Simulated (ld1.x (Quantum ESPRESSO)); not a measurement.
## PBEsol PAW dataset for Sb (Z = 51), non-relativistic all-electron reference.

The input file (ld1.x (Quantum ESPRESSO) 7.5):

```
&input
   title='Sb', zed=51., rel=0, dft='PBESOL', iswitch=3,
   config='[Kr] 4d10 5s1 5p4',
   nld=2, rlderiv=2.25, eminld=-3.0, emaxld=5.0, deld=0.02
 /
 &inputp
   pseudotype=3, lpaw=.true., tm=.true., lloc=-2, rcloc=1.45,
   nlcc=.false.,
   which_augfun='BESSEL', rmatch_augfun=1.25,
   file_pseudopw='Sb.UPF', file_wfcaegen='ae.wfc', file_wfcncgen='nc.wfc', file_beta='beta', file_chi='chi', file_wfcusgen='us.wfc'
 /
4
5S  1  0   1.00   0.00  1.65  2.05  0.0
5S  1  0   0.00   0.05  1.65  2.05  0.0
5P  2  1   4.00   0.00  1.45  1.90  0.0
5P  2  1   0.00   1.15  1.45  1.90  0.0
 &test
   configts(1)='5s1 5p4'
 /
```

Command:

```bash
ld1.x < Sb.in > Sb.out
```

Resulting log (shortened: banner, matrices, multipoles, cross overlaps and the repeated all-electron block are left out):

```
[... start of the log left out ...]
     s(4P/4P) =  1.000000  <r> =   0.8651  <r2> =    0.8541  r(max) =   0.7735
     s(3D/3D) =  1.000000  <r> =   0.3057  <r2> =    0.1106  r(max) =   0.2449
     s(4D/4D) =  1.000000  <r> =   1.0199  <r2> =    1.2269  r(max) =   0.8442
     s(5S/5S) =  1.000000  <r> =   2.2932  <r2> =    5.9782  r(max) =   1.9507
     s(5P/5P) =  1.000000  <r> =   2.8623  <r2> =    9.4846  r(max) =   2.3237

     ------------------------ End of All-electron run ------------------------

     --------------------- Generating PAW atomic setup --------------------

      Generating local potential from pseudized AE potential:
      Matching radius rcloc =   1.4500
      Enforcing V''(0)=0 (lloc=-2)

      Local pseudo, rcloc= 1.445 Estimated cut-off energy=    15.29 Ry

      Computing core charge for PAW:

       r > 1.66 : true rho core
       r < 1.66 : rho core = a sin(br)/r    a=   4.23  b=   1.64

      Integrated core pseudo-charge :   5.43
      Wfc-us  5S rcutus= 2.051  Estimated cut-off energy=    10.76 Ry
      Wfc-us  5S rcutus= 2.051  Estimated cut-off energy=    12.35 Ry
      Wfc-us  5P rcutus= 1.903  Estimated cut-off energy=    19.65 Ry
      Wfc-us  5P rcutus= 1.903  Estimated cut-off energy=    21.61 Ry

     Required augmentation: BESSEL   radius:    1.250000
     Suggested rho cutoff for augmentation:  34.35 Ry

 %%%%%%%%%%%%%%%%%%%%%%%%%%%%%%%%%%%%%%%%%%%%%%%%%%%%%%%%%%%%%%%%%%%%%%%%%%%%%%
     Error in routine new_paw_hamiltonian (1):
     negative rho
 %%%%%%%%%%%%%%%%%%%%%%%%%%%%%%%%%%%%%%%%%%%%%%%%%%%%%%%%%%%%%%%%%%%%%%%%%%%%%%

     stopping ...
```

The run stopped because the spherical valence density built from the smooth waves and the augmentation charge turned negative at some radius.

The run took about 0.14 s on one core of a shared server CPU.
